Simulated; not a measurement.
Reactions of CH₈N₂SSi (`CN[SiH](N)S`).

Computed with an electronic-structure code on PBE0-D4/def2-TZVP structures; ΔE is electronic, products minus reactants. CCSD(T)/CBS adds triple-zeta CCSD(T) − MP2 to the extrapolated MP2 energy (def2 sets, frozen cores). This one scheme is used for every species, atoms too. Double bonds are as drawn, so ΔE can hold a change between cis and trans. Functionals use def2-TZVPP. No spin–orbit coupling; open shells (•) take unrestricted orbitals. Spin–orbit coupling would lower the free atoms: a little for C, S, Si. def2 core potentials past Kr. Bonds to Te are less sure, by a few kJ/mol each and by 10 to 20 or more in all where they break to atoms, as the def2 sets lack core-valence functions. Each species was taken in one conformer, which may not be the lowest.

```
                                                               reaction  ωB97M-V (kJ/mol)  MP2/CBS(def2) (kJ/mol)
                                       `CN[SiH](N)S` → `NC(N)([SiH3])S`               297                     307
`CN[SiH](N)S` + `N=C([SiH3])[TeH]` → `CN[SiH](N)[SiH3]` + `N=C(S)[TeH]`               110                     113
                                     `CN[SiH](N)S` → `N[SiH2]S` + `C=N`               200                     212
                  `CN[SiH](N)S` + `CCB(C)O` → `CN[SiH](C)N` + `CCB(O)S`                 5                       5
                  `CN[SiH](N)S` + `C/C=N/C` → `C[SiH](N)S` + `C/N=C/NC`                33                      36
                            `CN[SiH](N)S` + NH₃ → `N[SiH](N)S` + CH₃NH₂                 3                       5
                            `CN[SiH](N)S` + H₂O → `N[SiH](O)S` + CH₃NH₂               -39                     -33
                            `CN[SiH](N)S` → C• + 8 H• + 2 N• + S• + Si•              4586                    4603
                              `CN[SiH](N)S` + NH₃ → `CN[SiH](N)N` + H₂S                 4                       9
                            `CN[SiH](N)S` + H–F → `N[SiH](F)S` + CH₃NH₂               -88                     -79
```

(1) Give the CCSD(T)/CBS values in the same order. (Estimate.)

Largest T1 diagnostic: 0.013, for `N=C(S)[TeH]`.

Results:

(1) Computed: 299, 108, 197, 5, 39, 4, -35, 4562, 6, -82 kJ/mol.

Wall times of runs on species here (2 to 15 atoms): PBE0-D4/def2-TZVPP single point (22 runs), 0.15 to 7 s each on 2 to 4 threads, plus one NVIDIA H100 GPU for one of the runs; wB97M-V/def2-TZVPP single point (22 runs), 0.55 to 18 s each on 2 to 4 threads, plus one NVIDIA H100 GPU for one of the runs; PBE0-D4/def2-TZVP relaxation (22 runs), 0.6 s to 2.1 min each on 2 to 4 threads, plus one NVIDIA H100 GPU for one of the runs; CCSD(T)/def2-TZVPP single point (22 runs), 0.25 s to 14 min each on 2 to 4 threads, plus one NVIDIA H100 GPU for one of the runs. They ran on various AMD EPYC, Arm Neoverse and Intel Xeon processors (where recorded). Some hosts and some GPUs were shared, and the program was a development build.
